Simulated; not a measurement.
Input (CCSD(T)/aug-cc-pVDZ):

Input:
```yaml
crystal:
  periodic: [false, false, false]
  atoms:
    - {symbol: O, position_ang: [0.72648472, -0.37165007, 0.01184410]}
    - {symbol: O, position_ang: [-0.57788575, 0.41299156, -0.01217155]}
    - {symbol: H, position_ang: [-1.18879170, -0.33073200, 0.00261956]}
basis:
  gaussian:
    orbitals: aug-cc-pVDZ
total_charge: -1
magnetization: {spin_polarized: false}
correlation: {method: ccsd_t, electrons: outside_noble_gas}
output: {forces: true}
```

Output:

```
WARN dft: RAYON_NUM_THREADS=1 ignored (pool sized by the plan → 1); use --threads N
Functional definition: HF
integrals: 0.02 GiB planned
521 factors; integrals over basis functions are off by at most 8.0e-4 eV
mean field: 0.09 GiB planned
mean field evaluation 1: about -4085.0075 eV, gradient 2.7e1 eV
mean field evaluation 2: about -4085.0082 eV, gradient 2.7e1 eV
mean field evaluation 4: about -4086.6550 eV, gradient 3.1e0 eV
mean field evaluation 8: about -4086.6983 eV, gradient 2.2e-1 eV
mean field evaluation 16: about -4086.6852 eV, gradient 1.7e0 eV
mean field -4086.69880633 eV, -150.1834110686 hartree, gradient 1.2e-6 eV, S^2 0.000000; 0 other end points of the search recorded, 0 dependent functions left out
2 core orbitals not correlated
reference -4086.69880633 eV, -150.1834110686 hartree; 7, 7 occupied and 46, 46 virtual orbitals, 521 factors
densities: 0.12 GiB planned
second order -11.65134282 eV of doubles, -0.00000000 eV of singles
coupled cluster: 0.11 GiB planned
cycle   1  -11.34528776 eV  change    3.1e-1 eV  update   1.1e-1
cycle   2  -11.75060431 eV  change   -4.1e-1 eV  update   3.6e-2
cycle   3  -11.87668638 eV  change   -1.3e-1 eV  update   2.2e-2
cycle   4  -11.86123840 eV  change    1.5e-2 eV  update   5.9e-3
cycle   5  -11.85882299 eV  change    2.4e-3 eV  update   2.8e-3
cycle   6  -11.86010590 eV  change   -1.3e-3 eV  update   1.3e-3
cycle   7  -11.86004710 eV  change    5.9e-5 eV  update   6.7e-4
cycle   8  -11.85994092 eV  change    1.1e-4 eV  update   3.4e-4
cycle   9  -11.86004389 eV  change   -1.0e-4 eV  update   1.9e-4
cycle  10  -11.86004729 eV  change   -3.4e-6 eV  update   1.1e-4
cycle  11  -11.85998103 eV  change    6.6e-5 eV  update   4.6e-5
cycle  12  -11.86001068 eV  change   -3.0e-5 eV  update   2.8e-5
cycle  13  -11.86000538 eV  change    5.3e-6 eV  update   9.0e-6
cycle  14  -11.86001686 eV  change   -1.1e-5 eV  update   5.6e-6
cycle  15  -11.86002089 eV  change   -4.0e-6 eV  update   2.3e-6
perturbative correction -0.43693752 eV, -0.0160571578 hartree
the calculation of the forces begins
Total energy: -4098.99576474 eV, -150.6353159549 hartree
Atom 0 at     0.726485    -0.371650     0.011844 Å, force     0.460526    -0.285951     0.008688 eV/Å
Atom 1 at    -0.577886     0.412992    -0.012172 Å, force    -0.300351     0.500010    -0.013013 eV/Å
Atom 2 at    -1.188792    -0.330732     0.002620 Å, force    -0.160176    -0.214059     0.004325 eV/Å
Dipole moment:    -0.596905    -0.022106    -0.002058 e Å
```
